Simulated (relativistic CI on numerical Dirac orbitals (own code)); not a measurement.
## Ra⁴⁰⁺: q coefficients and field-shift factors

Computed by Dirac-Coulomb-Breit CI, separate exchange-only KLI orbitals for each configuration, derivatives by finite differences, unscaled Slater integrals, QED left out (own radial code, finite nucleus).

CI space (outside the closed core [Ar] 3d10): 4s2 4p6 4d10 4f2, 4s2 4p6 4d9 4f3, 4s2 4p6 4d10 4f 5s, 4s2 4p5 4d10 4f3, 4s2 4p6 4d10 4f 5p, 4s2 4p6 4d10 5s2, 4s 4p6 4d10 4f3, 4s2 4p6 4d10 5s 5p. Levels of other configurations are missing.

With x = (α/α₀)² − 1 an excitation energy changes as ω = ω₀ + qx; K = 2q/ω₀ is the relative enhancement. Terms are leading LS components, so labels can repeat. The field-shift factor is F = δν/δ⟨r²⟩ for the transition from the lowest level.

Lowest level 4s2 4p6 4d10 4f2 3H_4.

| Level | ω₀ (cm⁻¹) | q (cm⁻¹) | F (GHz/fm²) |
| --- | --- | --- | --- |
| 4s2 4p6 4d10 4f2 3F_2 | 32340 | 5000 | 0.824 |
| 4s2 4p6 4d10 4f2 3H_5 | 86145 | 84900 | 6.87 |
| 4s2 4p6 4d10 4f2 1G_4 | 104074 | 84360 | 7.13 |
| 4s2 4p6 4d10 4f2 3F_3 | 105931 | 85950 | 7.25 |
| 4s2 4p6 4d10 4f2 3P_0 | 121436 | 13590 | 2.93 |
| 4s2 4p6 4d10 4f2 3H_6 | 139125 | 105400 | 9.11 |
| 4s2 4p6 4d10 4f2 3P_2 | 152729 | 83830 | 7.92 |
| 4s2 4p6 4d10 4f2 3P_1 | 177098 | 87040 | 8.5 |
| 4s2 4p6 4d10 4f2 3F_4 | 198281 | 171100 | 14.2 |
| 4s2 4p6 4d10 4f2 1I_6 | 205872 | 147600 | 12.9 |
| 4s2 4p6 4d10 4f2 3P_2 | 251545 | 168700 | 15 |
| 4s2 4p6 4d10 4f2 1S_0 | 354749 | 159200 | 16.2 |
| 4s2 4p6 4d9 4f3 5H°_4 | 2157735 | 18630 | 63.5 |

At this charge energies of transitions that change n are usually good to better than 1 %, and those within a shell (Δn = 0) to a few per cent. Terms inside the open d or f shell come out 10 to 20 % too wide with unscaled integrals.

**Question.** Which transition from the lowest level has the largest |K|?

**Answer.** 4s2 4p6 4d10 4f2 3H_5 at 86145 cm⁻¹, K = 1.97.
